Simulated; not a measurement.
Reactions of B2H4OS (`OBBS`).

Isolated molecules relaxed with PBE0-D4/def2-TZVP; ΔE leaves out vibrations. CCSD(T)/CBS adds triple-zeta CCSD(T) − MP2 to the extrapolated MP2 energy (def2 sets, frozen cores). This one scheme is used for every species. Double bonds are as drawn, so ΔE can hold a change between cis and trans. For Br outer-core shells are correlated without core-valence functions, which leaves a few kJ/mol of doubt a bond. Scalar relativity is left out up to krypton. Each species was taken in one conformer, which may not be the lowest.

(1) Order these by ΔE at CCSD(T)/CBS, lowest first. (Best estimate.)
A. `OBBS` + `CC(C)CO` → `OBCO` + `CC(C)BS`
B. `OBBS` + `[AlH2][CH2]Cl` → `SBCl` + `OB[CH2][AlH2]`
C. `OBBS` + `[AlH2][SH]` → `[AlH2][S]BS` + `BO`
D. `OBBS` + silanol → `[SiH3]OBS` + `BO`
E. `OBBS` + `[CH3][AlH][Br]` → `CBBO` + `[SH][AlH][Br]`
F. `OBBS` + `F/C=C/Cl` → `F/C=C(\Cl)BS` + `BO`

Largest T1 diagnostic: 0.016, for `OBBS`.

## Answers

(1) B (-2.17 eV), D (-1.43 eV), C (-0.82 eV), F (-0.68 eV), A (-0.49 eV), E (-0.12 eV).

Wall times of runs on species here: PBE0-D4/def2-TZVP vibrational analysis (15 runs), 13 s to 3.7 min each. They ran on 2 to 4 threads of various AMD EPYC and Arm Neoverse processors (where recorded). Some shared hosts; development build.
